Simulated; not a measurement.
Input (SVWN5/def2-TZVP):

Input:
```yaml
crystal:
  periodic: [false, false, false]
  atoms:
    - {symbol: Ta, position_ang: [0.00201461, 0.00147624, 0.02351490]}
    - {symbol: H, position_ang: [0.19356976, -1.58666482, -0.78495125]}
    - {symbol: H, position_ang: [-0.34063629, 1.47889920, -0.93163676]}
basis:
  gaussian:
    orbitals: def2-TZVP
hamiltonian:
  xc: {name: SVWN5}
magnetization: {spin_polarized: true, initial_magnetization: 3}
relax: {f_tol: 0.003, max_steps: 100}
```

Output:

```
Functional definition: SVWN5
integrals: 0.01 GiB planned
425 factors; their error is unknown
mean field: 0.12 GiB planned
mean field evaluation 1: about -1573.4390 eV, gradient 1.5e1 eV
mean field evaluation 2: about -1571.8443 eV, gradient 2.2e1 eV
mean field evaluation 4: about -1575.0715 eV, gradient 4.6e0 eV
mean field evaluation 8: about -1575.1993 eV, gradient 2.4e0 eV
mean field evaluation 16: about -1575.2434 eV, gradient 2.9e-3 eV
mean field evaluation 32: about -1575.2434 eV, gradient 2.7e-9 eV
mean field evaluation 64: about -1574.5997 eV, gradient 1.4e0 eV
mean field evaluation 96: about -1575.2466 eV, gradient 6.8e-2 eV
mean field evaluation 128: about -1575.2477 eV, gradient 6.8e-2 eV
mean field evaluation 160: about -1574.1560 eV, gradient 8.4e-1 eV
mean field -1575.25123944 eV, -57.8894153057 hartree, gradient 4.2e-6 eV, S^2 3.760542; 17 other end points of the search recorded, 0 dependent functions left out
the calculation of the forces begins
reference -1575.25127654 eV, -57.8894166691 hartree; 9, 6 occupied and 43, 46 virtual orbitals, 425 factors
relax step   1: F+E_penalty+E_count = -1575.25123944 eV  Δ(F+E_penalty+E_count) = +0.000e0 eV  max|allowed force component| = 2.694e-1 eV/Å  Δτ_max = 0.0000 Å  (522 SCF iters, accepted)
these checks for a lower state are left out or cut short: starts, cluster_reference, orbital_swaps, neighbouring_geometries, increment
integrals: 0.01 GiB planned
425 factors; their error is unknown
mean field: 0.12 GiB planned
mean field -1575.23840830 eV, -57.8889437700 hartree, gradient 8.0e-6 eV, S^2 3.759811; 1 other end points of the search recorded, 0 dependent functions left out
the calculation of the forces begins
reference -1575.23844521 eV, -57.8889451264 hartree; 9, 6 occupied and 43, 46 virtual orbitals, 425 factors
relax step   2: F+E_penalty+E_count = -1575.23840830 eV  Δ(F+E_penalty+E_count) = +1.283e-2 eV  max|allowed force component| = 4.429e-1 eV/Å  Δτ_max = 0.1717 Å  (99 SCF iters, rejected (line search))
these checks for a lower state are left out or cut short: starts, cluster_reference, orbital_swaps, neighbouring_geometries, increment
integrals: 0.01 GiB planned
425 factors; their error is unknown
mean field: 0.12 GiB planned
mean field evaluation 192: about -1575.2714 eV, gradient 9.8e-6 eV
mean field -1575.27142573 eV, -57.8901571382 hartree, gradient 3.8e-6 eV, S^2 3.759403; 1 other end points of the search recorded, 0 dependent functions left out
the calculation of the forces begins
reference -1575.27146303 eV, -57.8901585090 hartree; 9, 6 occupied and 43, 46 virtual orbitals, 425 factors
relax step   3: F+E_penalty+E_count = -1575.27142573 eV  Δ(F+E_penalty+E_count) = -2.019e-2 eV  max|allowed force component| = 8.896e-2 eV/Å  Δτ_max = 0.0837 Å  (107 SCF iters, accepted)
these checks for a lower state are left out or cut short: starts, cluster_reference, orbital_swaps, neighbouring_geometries, increment
integrals: 0.01 GiB planned
425 factors; their error is unknown
mean field: 0.12 GiB planned
mean field evaluation 224: about -1575.2478 eV, gradient 3.7e-2 eV
mean field -1575.27203251 eV, -57.8901794369 hartree, gradient 6.6e-7 eV, S^2 3.759598; 1 other end points of the search recorded, 0 dependent functions left out
the calculation of the forces begins
reference -1575.27206975 eV, -57.8901808056 hartree; 9, 6 occupied and 43, 46 virtual orbitals, 425 factors
relax step   4: F+E_penalty+E_count = -1575.27203251 eV  Δ(F+E_penalty+E_count) = -6.068e-4 eV  max|allowed force component| = 1.625e-2 eV/Å  Δτ_max = 0.0075 Å  (98 SCF iters, accepted)
these checks for a lower state are left out or cut short: starts, cluster_reference, orbital_swaps, neighbouring_geometries, increment
integrals: 0.01 GiB planned
425 factors; their error is unknown
mean field: 0.12 GiB planned
mean field -1575.27204642 eV, -57.8901799481 hartree, gradient 9.0e-6 eV, S^2 3.759582; 1 other end points of the search recorded, 0 dependent functions left out
the calculation of the forces begins
reference -1575.27208367 eV, -57.8901813170 hartree; 9, 6 occupied and 43, 46 virtual orbitals, 425 factors
relax step   5: F+E_penalty+E_count = -1575.27204642 eV  Δ(F+E_penalty+E_count) = -1.391e-5 eV  max|allowed force component| = 3.154e-4 eV/Å  Δτ_max = 0.0013 Å  (154 SCF iters, accepted)
integrals: 0.01 GiB planned
425 factors; their error is unknown
mean field: 0.12 GiB planned
mean field evaluation 256: about -1575.2797 eV, gradient 3.7e-2 eV
mean field evaluation 288: about -1575.2475 eV, gradient 2.6e-6 eV
mean field evaluation 320: about -1575.2349 eV, gradient 3.7e-1 eV
mean field evaluation 352: about -1575.2633 eV, gradient 3.6e-2 eV
mean field -1575.27204642 eV, -57.8901799481 hartree, gradient 9.0e-6 eV, S^2 3.759582; 17 other end points of the search recorded, 0 dependent functions left out
the calculation of the forces begins
reference -1575.27208367 eV, -57.8901813170 hartree; 9, 6 occupied and 43, 46 virtual orbitals, 425 factors
Total energy: -1575.27208367 eV, -57.8901813170 hartree
Atom 0 at     0.006255     0.004583     0.073005 Å, force    -0.000027    -0.000020    -0.000315 eV/Å
Atom 1 at     0.179054    -1.517085    -0.813100 Å, force     0.000029    -0.000081     0.000162 eV/Å
Atom 2 at    -0.330361     1.406212    -0.952978 Å, force    -0.000002     0.000101     0.000153 eV/Å
Dipole moment:     0.034237     0.025088     0.399620 e Å
```

The spin state was set by rule; other spins were not relaxed.
